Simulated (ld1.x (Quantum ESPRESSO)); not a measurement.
# Pseudopotential generation for Ra: RRKJ, PBE, scalar-relativistic.

ld1.x (Quantum ESPRESSO) 7.5 was run on this input:

```
&input
   title='Ra', zed=88., rel=1, dft='PBE', iswitch=3,
   config='[Rn] 6d0 7s2 7p0',
   nld=3, rlderiv=4.55, eminld=-5.0, emaxld=5.0, deld=0.02
 /
 &inputp
   pseudotype=2, tm=.false., rho0=0.02, lloc=1,
   nlcc=.false.,
   file_pseudopw='Ra.UPF', file_wfcaegen='ae.wfc', file_wfcncgen='nc.wfc', file_beta='beta', file_chi='chi'
 /
3
6S  1  0   2.00   0.00  2.05  2.05  0.0
6D  3  2   0.00   0.00  4.20  4.20  0.0
6P  2  1   6.00   0.00  3.50  3.50  0.0
 &test
   configts(1)='6s2 6p6 6d0 7s2 7p0'
 /
```

Command:

```bash
ld1.x < Ra.in > Ra.out
```

Resulting log (shortened: banner, matrices, multipoles, cross overlaps and the repeated all-electron block are left out):

```
[... start of the log left out ...]

     ------------------------ End of All-electron run ------------------------

     --------------------- Generating NC pseudopotential ---------------------

      Generating local pot.: lloc=1, matching radius rcloc =   3.5000

      Wfc   6S  rcut= 2.060  Estimated cut-off energy=       12.07 Ry
      Using 4 Bessel functions for this wfc, rho(0) = 0.020
      This function has    0 nodes for 0 < r <    2.060

      Wfc   6D  rcut= 4.148  Estimated cut-off energy=       13.49 Ry
      This function has    0 nodes for 0 < r <    4.148

       Warning: n=2, l=0 expected 1 nodes, found 2
       Setting wfc to zero for this iteration
       (This warning will only be printed once per wavefunction)

     ------------------- End of pseudopotential generation -------------------

     Computing logarithmic derivative in   4.55594
     Message from routine compute phi:
     negative determinant

      ld=  -0.090711 f2ae -0.100745 faenor  0.480676

       Warning: n=1, l=0 expected 0 nodes, found 1
       Setting wfc to zero for this iteration
       (This warning will only be printed once per wavefunction)

 %%%%%%%%%%%%%%%%%%%%%%%%%%%%%%%%%%%%%%%%%%%%%%%%%%%%%%%%%%%%%%%%%%%%%%%%%%%%%%
     Error in routine run_pseudo (1):
     Errors in PS-KS equation
 %%%%%%%%%%%%%%%%%%%%%%%%%%%%%%%%%%%%%%%%%%%%%%%%%%%%%%%%%%%%%%%%%%%%%%%%%%%%%%

     stopping ...
```

The run stopped because the pseudo-atom solver did not find the valence states with the expected number of nodes, which is the usual sign of a ghost state.

The run took about 0.49 s on one core of a shared server CPU.
